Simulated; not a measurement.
Q: The astatine ion At3+, configuration [Hg] 6p1 7s1 (not the ground configuration). All-electron calculation, scalar-relativistic Kohn-Sham, TASK exchange with Perdew-Wang LDA correlation, spin-unpolarised, spherical densities, finite nucleus; meta-GGA in the generalised Kohn-Sham scheme; Fermi nuclear charge, rms radius 5.5391 fm. Program: a radial shooting solver on a logarithmic mesh with Libxc functionals. Some entries of the table are withheld. Estimate them.

orbital,occ.,eigenvalue (hartree),r(max) (bohr),<1/r> (bohr^-1)
1s,2,-3528.555,(1),107.2
2s,2,-642.2907,0.05434,25.22
2p,6,-546.6558,0.04556,21.85
3s,2,-158.2494,(2),9.344
3p,6,-131.0334,0.1542,8.375
3d,10,-104.4019,0.1257,7.830
4s,2,-38.56982,0.3437,4.042
4p,6,(3),0.3638,3.615
4d,10,-19.57715,0.3685,3.257
4f,14,(4),0.3278,2.884
5s,2,-8.35458,0.7374,1.742
5p,6,(5),0.8203,(6)
5d,10,-2.78993,0.9615,1.186
6s,2,-1.90352,1.651,0.7300
6p,1,-1.25680,1.945,0.5969
7s,1,-0.69970,3.822,0.3052

A: 
(1) 1s r(max) (bohr): 0.009303
(2) 3s r(max) (bohr): 0.1533
(3) 4p eigenvalue (hartree): -29.61263
(4) 4f eigenvalue (hartree): -8.57285
(5) 5p eigenvalue (hartree): -5.73985
(6) 5p <1/r> (bohr^-1): 1.500

Timing: the run behind this took 0.22 s on one thread (processor not recorded).
